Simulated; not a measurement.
All-electron atom: Sm IV in [Xe] 4f5 (the NIST ground configuration). All-electron calculation, scalar-relativistic Kohn-Sham, PBE, spin-polarised, spherical densities, finite nucleus; open shells are filled with parallel spins first (spin-orbit coupling, left out, can overturn this in heavy ions); Fermi nuclear charge, rms radius 5.0819 fm. Program: a radial shooting solver on a logarithmic mesh with Libxc functionals.

Unscreened Slater integrals over Kohn-Sham orbitals (eV). They are taken over the spin-up orbitals. Empty in this configuration: 5d.

integral,value
"F0(4f,4f)",28.212
"F2(4f,4f)",13.290
"F4(4f,4f)",8.3124
"F6(4f,4f)",5.9726
"F0(4f,5p)",18.502
"F2(4f,5p)",6.6251
"G2(4f,5p)",3.5577
"G4(4f,5p)",2.7421
"F0(4f,5s)",20.561
"G3(4f,5s)",4.0735
"F0(4f,4d)",31.759
"F2(4f,4d)",15.120
"F4(4f,4d)",9.6265
"G1(4f,4d)",17.817
"G3(4f,4d)",11.153
"G5(4f,4d)",7.8756
"F0(4f,5d)",14.120
"F2(4f,5d)",3.8529
"F4(4f,5d)",1.9448
"G1(4f,5d)",1.9158
"G3(4f,5d)",1.5473
"G5(4f,5d)",1.1786
"F0(5p,5p)",15.566
"F2(5p,5p)",8.4250
"F0(5p,5s)",16.566
"G1(5p,5s)",11.134
"F0(5p,4d)",19.427
"F2(5p,4d)",5.5337
"G1(5p,4d)",1.5501
"G3(5p,4d)",1.5139
"F0(5p,5d)",12.798
"F2(5p,5d)",6.2964
"G1(5p,5d)",7.4042
"G3(5p,5d)",4.5969
"F0(5s,5s)",17.854
"F0(5s,4d)",21.828
"G2(5s,4d)",2.3484
"F0(5s,5d)",13.275
"G2(5s,5d)",4.7500
"F0(4d,4d)",36.708
"F2(4d,4d)",18.677
"F4(4d,4d)",12.497
"F0(4d,5d)",14.547
"F2(4d,5d)",2.9104
"F4(4d,5d)",1.2198
"G0(4d,5d)",0.63348
"G2(4d,5d)",0.75925
"G4(4d,5d)",0.62634
"F0(5d,5d)",11.219
"F2(5d,5d)",5.9315
"F4(5d,5d)",3.9507

Derived for the open shells (J is the average intra-shell exchange parameter used in DFT+U). 4f: F4/F2 = 0.625, F6/F2 = 0.449, J = (286 F2 + 195 F4 + 250 F6)/6435 = 1.075 eV.

Timing: the calculation behind this took 0.35 s of wall time on one thread of Arm Neoverse N1. The host was shared, so the time is rough.
